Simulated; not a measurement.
Highest harmonic wavenumber: PBE against PBE0 for 8 heavy main-group (beyond krypton) species (cm⁻¹; each level at its own relaxed geometries; where no basis is named, def2-TZVP with def2 ECPs; DFT functionals carry a dispersion term only where D3 is named).

```tsv
species	quantity	PBE	PBE0	PBE − PBE0
[SnCl3]+, singlet	highest mode	433	461	-28
SnCl4, singlet	highest mode	380	404	-24
[AlI2]+, singlet	highest mode	557	578	-21
GeI4, singlet	highest mode	253	270	-17
[GaI2]+, singlet	highest mode	375	390	-16
[InI2]+, singlet	highest mode	288	303	-15
PbCl2, singlet	highest mode	310	324	-15
GaI3, singlet	highest mode	275	289	-14
```

Over these rows PBE lies above PBE0 in 0 and below it in 8. Mean signed difference -18.6 cm⁻¹ (median -16.3), mean absolute 18.6 cm⁻¹. Range: -28 ([SnCl3]+, singlet) to -14 (GaI3, singlet); nearest: GaI3, singlet.

Modes are matched by rank, not by symmetry. PBE0 is itself an approximate functional, so these are differences between two approximations. How the rows were picked: each rests on the lowest structure that PBE0 found for a species, here main-group singlets alone with hydrogen on one element at most, and only if it has the bonds drawn (isomer and cluster sets apart). 29 such values of this class stand on points that pass the checks (modes over 15 cm⁻¹, clear bonding, no singlet with degenerate open orbitals and, where defined, T1 under 0.022 for singlets or 0.03 for open shells and <S²> within 0.1 of the pure value); species with a large T1 in CCSD(T) are not taken. For 29 of them PBE reaches like points (same bonds, angles within 12°, torsions within 30°, angle sums at three-coordinate atoms within 8°) that pass too. These 8, one a species, are a random draw from those not tabulated elsewhere. Differences are taken before rounding.

All 8 species: Spin–orbit coupling is left out, which matters for heavy atoms.
